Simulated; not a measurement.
## Redistribution: CHBrF2 + C3H4F2 → CHF3 + C3H4BrF

Species: CHBrF2 (bromodifluoromethane) `FC(F)Br`, singlet; C3H4F2 `F/C=C\CF`, singlet; CHF3 (trifluoromethane) `FC(F)F`, singlet; C3H4BrF `FC/C=C\Br`, singlet. The partners trade Br for F; both sit on C, so the bond types are kept.

Shapes, held fixed at every level: PBE0-D4/def2-TZVP. Flexible molecules stand in one conformer, not always the lowest. Programs: an electronic-structure code. Electronic energies: no zero-point or thermal term.

```
             level                    kind  ΔE (kJ/mol)  less CCSD(T)/def2-TZVPP
     HF/def2-TZVPP            Hartree–Fock        -64.2                     -1.6
PBE0-D4/def2-TZVPP           global hybrid        -55.0                     +7.6
wB97X-V/def2-TZVPP  range-separated hybrid        -53.9                     +8.7
 B2PLYP/def2-TZVPP           double hybrid        -55.0                     +7.6
    MP2/def2-TZVPP     perturbation theory        -67.9                     -5.3
   CCSD/def2-TZVPP   coupled cluster or CI        -63.1                     -0.5
CCSD(T)/def2-TZVPP   coupled cluster or CI        -62.6                      0.0
```

The highest level, CCSD(T)/def2-TZVPP, gives ΔE = -62.6 kJ/mol; the levels span -67.9 to -53.9. The column of differences is taken from that level and isn't an error. No measured value is set beside it here. Relativity is left out for Br. Outer-core shells of Br are correlated, in sets that cover them unevenly.

Time and hardware: 19 timed runs behind this (inputs of 5 to 9 atoms) took 0.65 s to 3.1 min of wall time each (median 5.5 s), on 2 to 4 threads of Arm Neoverse V1 or Arm Neoverse V2 (where recorded). For example: PBE0-D4/def2-TZVPP single point (4 runs), 0.65 to 3.8 s each; CCSD(T)/def2-TZVPP single point (4 runs), 4.3 s to 3.1 min each. Each time covers all that its run computed. Some hosts were shared with other jobs. The program was a development build.
